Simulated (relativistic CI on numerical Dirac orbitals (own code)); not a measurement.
Ions with 70 electrons, Yb to At15+

Method of calculation: Dirac-Coulomb-Breit CI, separate exchange-only KLI orbitals for each configuration, a model potential for QED, valence Slater integrals scaled by 0.9, P86 correlation energy added to each configuration (own radial code, finite nucleus).

Configurations in the expansion (outside the closed core [Kr] 4d10 4f14 5s2): 5p⁶5d², 5p⁶6s², 5p⁶5d5f, 5p⁶5d6s, 5p⁵5d³, 5p⁶5f², 5p⁶5d6p. Levels of other configurations are missing.

Energies above each ion's lowest level, in eV. Levels are followed by their leading LS label, which can pass from one level to another where the coupling changes.

```csv
Ion,5p⁶5d6s ³D1,5p⁶5d6s ³D2,5p⁶5d6s ³D3,5p⁶5d6s ¹D2,5p⁶5d² ³F2,5p⁶5d² ³F3,5p⁶5d² ³F4
Yb,2.7782,2.7812,2.7852,3.4612,6.0112,6.0033,6.0154
Lu+,1.1125,1.1794,1.3207,1.8473,3.1182,3.2218,3.3561
Hf2+,0.66211,0.87012,1.0909,2.7446,0,0.30119,0.5915
Ta3+,4.0042,4.2034,4.6728,5.7985,0,0.47401,0.92727
W4+,7.8791,8.1104,8.808,9.7784,0,0.68645,1.3047
Re5+,12.185,12.445,13.396,14.295,0,0.92549,1.7085
Os6+,16.874,17.158,18.391,19.25,0,1.1909,2.1368
Ir7+,21.917,22.221,23.765,24.601,0,1.4836,2.5884
Pt8+,27.292,27.615,29.497,30.321,0,1.8044,3.063
Au9+,32.985,33.325,35.575,36.392,0,2.1546,3.5609
Hg10+,38.981,39.337,41.987,42.803,0,2.5353,4.0826
Tl11+,45.272,45.642,48.722,49.541,0,2.9477,4.6295
Pb12+,51.846,52.231,55.775,56.599,0,3.3932,5.2031
Bi13+,58.696,59.095,63.136,63.968,0,3.873,5.8053
At15+,73.188,73.614,78.758,79.611,0,4.9413,11.493
```

In the calculation the lowest level changes from 5p⁶6s² ¹S0 to 5p⁶5d² ³F2 at Hf2+.

Between Z = 81 and 85 the energy of 5p⁶5d6s ³D1 follows a local power law Z^10.0. For orientation: electrostatic splittings inside a shell grow about linearly with the screened charge, excitations that change n as its square, and fine structure as its fourth power; written in Z itself the exponents are larger, since the screened charge grows faster in proportion.

The members near neutrality are the least accurate: they can be off by several eV, miss lower levels of configurations outside the list, or start from a wrong lowest level.

Timing: 15 timed runs behind this took 0.72 to 1.4 s of wall time each (median 0.81 s), on one thread (processor not recorded).
